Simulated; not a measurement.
Reactions of CH₈O₂Si₂, SMILES `CO[SiH2][SiH2]O`.

Calculated with an electronic-structure code (gas phase, PBE0-D4/def2-TZVP geometries, no zero-point term in ΔE). CCSD(T)/CBS adds triple-zeta CCSD(T) − MP2 to the extrapolated MP2 energy (def2 sets, frozen cores). This one scheme is used for every species. DFT in def2-TZVPP. Elements past krypton have def2 core potentials. For Ga, Ge, In, Nb, Sn outer-core shells are correlated without core-valence functions, which leaves a few kJ/mol of doubt a bond. Scalar relativity is left out up to krypton. One conformer a species, not always the lowest. Close contacts that the SMILES don't draw, and that count in the energies: Ga···O 2.21 Å in `OC[CH2][GaH2]`.

```tsv
reaction	CCSD(T)/CBS(def2) (kJ/mol)
`CO[SiH2][SiH2]O` → `OC(O)[SiH2][SiH3]`	?
`CO[SiH2][SiH2]O` + `[NH2][GeH3]` → `CO[SiH2][NH][GeH3]` + `O[SiH3]`	-94
`CO[SiH2][SiH2]O` + H–F → `CO[SiH2]F` + `O[SiH3]`	-168
`CO[SiH2][SiH2]O` + `O=COC=S` → `O=CO[SiH2][SiH2]O` + `COC=S`	-51
`CO[SiH2][SiH2]O` + `OC[CH2][GaH2]` → `OC[SiH2][SiH2]O` + `CO[CH2][GaH2]`	?
`CO[SiH2][SiH2]O` + `O=C=[N][SnH3]` → `O=C=N[SiH2]O` + `CO[SiH2][SnH3]`	-94
`CO[SiH2][SiH2]O` + `B1CN1` → `CN1BC1` + `O[SiH2][SiH2]O`	-44
`CO[SiH2][SiH2]O` + `[NH2][GaH][O][SiH3]` → `[NH2][GaH][O][SiH2]O` + `CO[SiH2][SiH3]`	?
`CO[SiH2][SiH2]O` + `[NH2][In]([SH])[SH]` → `O[SiH2][SiH2]S` + `C[O][In]([NH2])[SH]`	86
`CO[SiH2][SiH2]O` + `[NH2][Nb](=[O])([OH])[Cl]` → `CO[SiH2][SiH2]N` + `[O]=[Nb]([OH])([OH])[Cl]`	-11
```

(1) Fill in the missing values. (An estimate is asked.)

Largest T1 diagnostic: 0.022, for `[O]=[Nb]([OH])([OH])[Cl]`.

Results:

(1) The program gave: `CO[SiH2][SiH2]O` → `OC(O)[SiH2][SiH3]`: +228.9 kJ/mol; `CO[SiH2][SiH2]O` + `OC[CH2][GaH2]` → `OC[SiH2][SiH2]O` + `CO[CH2][GaH2]`: +193.5 kJ/mol; `CO[SiH2][SiH2]O` + `[NH2][GaH][O][SiH3]` → `[NH2][GaH][O][SiH2]O` + `CO[SiH2][SiH3]`: -43.2 kJ/mol.

Wall-clock times of runs on species here (2 to 14 atoms): PBE0-D4/def2-TZVPP single point (28 runs), 0.15 to 15 s each on 2 to 4 threads, plus one NVIDIA H100 GPU for 3 of the runs; PBE0-D4/def2-TZVP vibrational analysis (21 runs), 1.2 s to 6.7 min each on 2 to 4 threads. They ran on various AMD EPYC, Arm Neoverse and Intel Xeon processors (where recorded). Some hosts and some GPUs were shared, so the times are rough. The program was a development build.
